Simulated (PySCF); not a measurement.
H$_{6}$Al$_{2}$O$_{4}$, singlet, at the geometry of the source list; PBE/3-21G in PySCF.

Here is a job for PySCF.
```python
from pyscf import gto, scf, dft

mol = gto.Mole()
mol.atom = '''
    Al    1.26630000   -0.06190000   -0.02220000
    Al   -1.27150000    0.06080000    0.02700000
    H    -0.05730000    1.22750000    0.02390000
    O     2.01580000   -0.00290000    1.43080000
    H     2.37770000    0.03930000    2.30090000
    O     1.95360000    0.01740000   -1.50510000
    H     2.25900000    0.03590000   -2.39800000
    H     0.05300000   -1.22380000   -0.00660000
    O    -1.97770000   -0.03540000    1.49980000
    H    -2.26760000   -0.07650000    2.39730000
    O    -2.01000000    0.01600000   -1.43230000
    H    -2.34130000    0.00360000   -2.31550000
'''
mol.basis = '3-21g'
mol.verbose = 4
mol.symmetry = True
mol.build()

mf = dft.RKS(mol)
mf.xc = 'pbe'
mf.kernel()
mf.analyze()
```

Question: Write the output that PySCF gives for this input, abridged.

Answer: 
```
PySCF version 2.14.0

[INPUT] verbose = 4
[INPUT] num. atoms = 12
[INPUT] num. electrons = 64
[INPUT] charge = 0
[INPUT] spin (= nelec alpha-beta = 2S) = 0
[INPUT] symmetry True subgroup None
[INPUT] Mole.unit = angstrom
[INPUT] Symbol           X                Y                Z      unit          X                Y                Z       unit  Magmom
[INPUT]  1 Al     1.266300000000  -0.061900000000  -0.022200000000 AA    2.392960191537  -0.116974047111  -0.041951919965 Bohr   0.0
[INPUT]  2 Al    -1.271500000000   0.060800000000   0.027000000000 AA   -2.402786767384   0.114895348374   0.051022605363 Bohr   0.0
[INPUT]  3 H     -0.057300000000   1.227500000000   0.023900000000 AA   -0.108281306938   2.319638817904   0.045164454377 Bohr   0.0
[INPUT]  4 O      2.015800000000  -0.002900000000   1.430800000000 AA    3.809309921898  -0.005480205761   2.703820139028 Bohr   0.0
[INPUT]  5 H      2.377700000000   0.039300000000   2.300900000000 AA    4.493201806378   0.074266236695   4.348070840012 Bohr   0.0
[INPUT]  6 O      1.953600000000   0.017400000000  -1.505100000000 AA    3.691768956950   0.032881234567  -2.844226790083 Bohr   0.0
[INPUT]  7 H      2.259000000000   0.035900000000  -2.398000000000 AA    4.268891315392   0.067841167872  -4.531563246707 Bohr   0.0
[INPUT]  8 H      0.053000000000  -1.223800000000  -0.006600000000 AA    0.100155484602  -2.312646831243  -0.012472192422 Bohr   0.0
[INPUT]  9 O     -1.977700000000  -0.035400000000   1.499800000000 AA   -3.737311356552  -0.066896304810   2.834211241623 Bohr   0.0
[INPUT] 10 H     -2.267600000000  -0.076500000000   2.397300000000 AA   -4.285142960064  -0.144564048529   4.530240438420 Bohr   0.0
[INPUT] 11 O     -2.010000000000   0.016000000000  -1.432300000000 AA   -3.798349510376   0.030235617993  -2.706654728215 Bohr   0.0
[INPUT] 12 H     -2.341300000000   0.003600000000  -2.315500000000 AA   -4.424415775444   0.006803014048  -4.375660841430 Bohr   0.0

nuclear repulsion = 361.32857280772
point group symmetry = C1
symmetry origin: [0. 0. 0.]
symmetry axis x: [1. 0. 0.]
symmetry axis y: [0. 1. 0.]
symmetry axis z: [0. 0. 1.]
num. orbitals of irrep A = 74
number of shells = 46
number of NR pGTOs = 132
number of NR cGTOs = 74
basis = 3-21g
ecp = {}

******** <class 'pyscf.dft.rks.RKS'> ********
method = RKS
initial guess = minao
damping factor = 0
level_shift factor = 0
DIIS = <class 'pyscf.scf.diis.CDIIS'>
diis_start_cycle = 1
diis_space = 8
diis_damp = 0
SCF conv_tol = 1e-09
SCF conv_tol_grad = None
SCF max_cycles = 50
direct_scf = True
direct_scf_tol = 1e-13
XC library pyscf.dft.libxc version 7.1.2
    S. Lehtola, C. Steigemann, M. J. T. Oliveira, and M. A. L. Marques,  SoftwareX 7, 1–5 (2018)
XC functionals = pbe
    J. P. Perdew, K. Burke, and M. Ernzerhof,  Phys. Rev. Lett. 77, 3865 (1996)
    J. P. Perdew, K. Burke, and M. Ernzerhof,  Phys. Rev. Lett. 78, 1396 (1997)
    J. P. Perdew, K. Burke, and M. Ernzerhof,  Phys. Rev. Lett. 77, 3865 (1996)
    J. P. Perdew, K. Burke, and M. Ernzerhof,  Phys. Rev. Lett. 78, 1396 (1997)
radial grids:
    Treutler-Ahlrichs [JCP 102, 346 (1995); DOI:10.1063/1.469408] (M4) radial grids

becke partition: Becke, JCP 88, 2547 (1988); DOI:10.1063/1.454033
pruning grids: <function nwchem_prune>
grids dens level: 3
symmetrized grids: True
atomic radii adjust function: <function treutler_atomic_radii_adjust>
small_rho_cutoff = 0
Set gradient conv threshold to 3.16228e-05
Initial guess from minao.
tot grids = 153536
init E= -784.669259216467
  HOMO = -0.344166639836786  LUMO = -0.0975397325537517  gap/eV = 6.71106
cycle= 1 E= -784.080122586623  delta_E= 0.589  |g|= 1.66  |ddm|= 3.13
  HOMO = -0.00233449190859301  LUMO = 0.0484349435495264  gap/eV = 1.38151
cycle= 2 E= -782.310331932071  delta_E= 1.77  |g|=  3.3  |ddm|= 7.36
  HOMO = -0.212114785333669  LUMO = -0.00484431537440333  gap/eV = 5.64012
cycle= 3 E= -784.550142572544  delta_E= -2.24  |g|= 0.193  |ddm|=  6.2
  HOMO = -0.220446507332281  LUMO = -0.0134058055340232  gap/eV = 5.63386
cycle= 4 E= -784.561384062971  delta_E= -0.0112  |g|= 0.0408  |ddm|= 0.429
  HOMO = -0.214206105827056  LUMO = -0.00736311384781807  gap/eV = 5.62848
cycle= 5 E= -784.562058621654  delta_E= -0.000675  |g|= 0.00916  |ddm|= 0.0737
  HOMO = -0.214657569475996  LUMO = -0.007804907557039  gap/eV = 5.62875
cycle= 6 E= -784.562068695097  delta_E= -1.01e-05  |g|= 0.00593  |ddm|= 0.0145
  HOMO = -0.214869926897544  LUMO = -0.00797413186343876  gap/eV = 5.62992
cycle= 7 E= -784.562074970441  delta_E= -6.28e-06  |g|= 0.000774  |ddm|= 0.00659
  HOMO = -0.214899592452921  LUMO = -0.00795595141672445  gap/eV = 5.63122
cycle= 8 E= -784.562075083602  delta_E= -1.13e-07  |g|= 0.000378  |ddm|= 0.000984
  HOMO = -0.21490064947378  LUMO = -0.00795468593263937  gap/eV = 5.63129
cycle= 9 E= -784.562075109581  delta_E= -2.6e-08  |g|= 5.78e-05  |ddm|= 0.00038
  HOMO = -0.214901696456568  LUMO = -0.00795588563895855  gap/eV = 5.63128
cycle= 10 E= -784.562075110299  delta_E= -7.18e-10  |g|= 6.58e-06  |ddm|= 7.91e-05
  HOMO = -0.214901933352171  LUMO = -0.00795581421839353  gap/eV = 5.63129
Extra cycle  E= -784.562075110278  delta_E= 2.05e-11  |g|= 1.3e-05  |ddm|= 1.96e-05
converged SCF energy = -784.562075110278
**** SCF Summaries ****
Total Energy =                        -784.562075110278329
Nuclear Repulsion Energy =             361.328572807719922
One-electron Energy =                -1809.121417474512555
Two-electron Energy =                  663.230769556514360
Two-electron Coulomb Energy =          736.674243795287225
DFT Exchange-Correlation Energy =      -73.443474238772836
HOMO-LUMO gap [eV] =                     5.631290733090136
**** MO energy ****
MO #1   energy= -54.9969952662153  occ= 2
MO #2   energy= -54.9966882667599  occ= 2
MO #3   energy= -18.6216247404273  occ= 2
MO #4   energy= -18.6214846268897  occ= 2
MO #5   energy= -18.6213079351615  occ= 2
MO #6   energy= -18.6209626916455  occ= 2
MO #7   energy= -3.91254143413012  occ= 2
MO #8   energy= -3.91154038133733  occ= 2
MO #9   energy= -2.51390807383054  occ= 2
MO #10  energy= -2.51350417053031  occ= 2
MO #11  energy= -2.51239336655341  occ= 2
MO #12  energy= -2.51220041352088  occ= 2
MO #13  energy= -2.51216647293408  occ= 2
MO #14  energy= -2.51146265589865  occ= 2
MO #15  energy= -0.860775610305944 occ= 2
MO #16  energy= -0.859923887630643 occ= 2
MO #17  energy= -0.853275468555916 occ= 2
MO #18  energy= -0.852825973971258 occ= 2
MO #19  energy= -0.499482746853023 occ= 2
MO #20  energy= -0.478415148605071 occ= 2
MO #21  energy= -0.446214505009176 occ= 2
MO #22  energy= -0.443812525095199 occ= 2
MO #23  energy= -0.386227274674062 occ= 2
MO #24  energy= -0.310141861841421 occ= 2
MO #25  energy= -0.252857895247412 occ= 2
MO #26  energy= -0.247273593262212 occ= 2
MO #27  energy= -0.23905847205668  occ= 2
MO #28  energy= -0.230769481502518 occ= 2
MO #29  energy= -0.220023429671571 occ= 2
MO #30  energy= -0.219680604590978 occ= 2
MO #31  energy= -0.219310770858422 occ= 2
MO #32  energy= -0.214901933352171 occ= 2
MO #33  energy= -0.00795581421839353 occ= 0
MO #34  energy= 0.0361581250555472 occ= 0
MO #35  energy= 0.0419505992056433 occ= 0
MO #36  energy= 0.054819145215828  occ= 0
MO #37  energy= 0.109429858580431  occ= 0
MO #38  energy= 0.109983350630053  occ= 0
MO #39  energy= 0.110147914587321  occ= 0
MO #40  energy= 0.129569041940203  occ= 0
 ** Mulliken pop on meta-lowdin orthogonal AOs  **
 ** Mulliken pop  **
 ** Mulliken atomic charges  **
charge of    0Al =      0.73150
charge of    1Al =      0.73295
charge of    2H =     -0.16421
charge of    3O =     -0.60403
charge of    4H =      0.32008
charge of    5O =     -0.60401
charge of    6H =      0.31998
charge of    7H =     -0.16447
charge of    8O =     -0.60362
charge of    9H =      0.31998
charge of   10O =     -0.60410
charge of   11H =      0.31996
Dipole moment(X, Y, Z, Debye):  0.11141,  0.01089, -0.00265
```
